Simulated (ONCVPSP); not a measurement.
## Cutoff test, astatine (At), ONCV

At (Z = 85), optimised norm-conserving Vanderbilt (ONCV), made with ONCVPSP 4.0.1 (LDA (Perdew-Zunger), fully relativistic). Core [Xe] 4f14, reference 5d10 6s2 6p3.5 (charge +1.5). Waves: 6s: rc 1.65 bohr, ncon 4, nbas 8, qcut 3.1 1/bohr, 2 projectors, debl 3.4 Ha; 6p: rc 1.75 bohr, ncon 4, nbas 8, qcut 4 1/bohr, 2 projectors, debl 0.5 Ha; 5d: rc 1.10 bohr, ncon 3, nbas 6, qcut 8.1 1/bohr, 2 projectors, debl 0.9 Ha. Local part: polynomial inside 0.70 bohr (lpopt 5, dvloc0 0 Ha). Core correction: none.

Open shells are filled in proportion to 2j + 1.

In the p channel the program set the typed energies aside and used -0.660, 0.250 Ha (j = l + 1/2; the other j can differ). In the d channel the program set the typed energies aside and used -1.904, 0.250 Ha (j = l + 1/2; the other j can differ).

Question: For each optimised wave give the share of its norm inside rc, the residual kinetic energy above qcut (Ha) and the cutoffs (Ha) for errors of 10, 1, 0.1 and 0.01 mHa per electron.

Answer:

```
               wave  norm inside rc  residual KE  10 mHa  1 mHa  0.1 mHa  0.01 mHa
                 6s           0.352      3.0e-02     7.6   29.7     55.5      63.7
      s projector 2           0.069      1.5e-01    14.8   72.8     89.1     117.1
           6p j=3/2           0.169      5.3e-03     4.5   56.7     69.6      99.4
p projector 2 j=3/2           0.097      5.2e-03     6.7   30.5     86.2     111.6
           6p j=1/2           0.269      2.2e-03     5.8    9.6     28.6      61.9
p projector 2 j=1/2           0.119      6.0e-03     6.4   47.5     85.2      96.7
           5d j=5/2           0.515      2.0e-04    22.9   28.1     65.6     148.7
d projector 2 j=5/2           0.066      5.1e-05    20.2   25.9     31.0     136.5
           5d j=3/2           0.552      2.4e-04    24.6   29.7     44.8     119.7
d projector 2 j=3/2           0.067      8.4e-05    21.4   27.5     32.7      68.9
```

The occupied waves need 57 Ha and 70 Ha for 1 and 0.1 mHa. Note: ghosts flagged at negative energy: s at -723.6 eV, s at -50.8 eV, p3/2 at -105.6 eV, p1/2 at -373.5 eV; GHOST(+) flagged for p1/2 at 54.6 eV, p3/2 at 105.1 eV. A true bound ghost makes a file unfit for plane-wave use.

Timing: the ONCVPSP run behind this took 4.5 s of wall time on one thread (processor not recorded). The command was `oncvpspr.x < At.dat > At.out`.
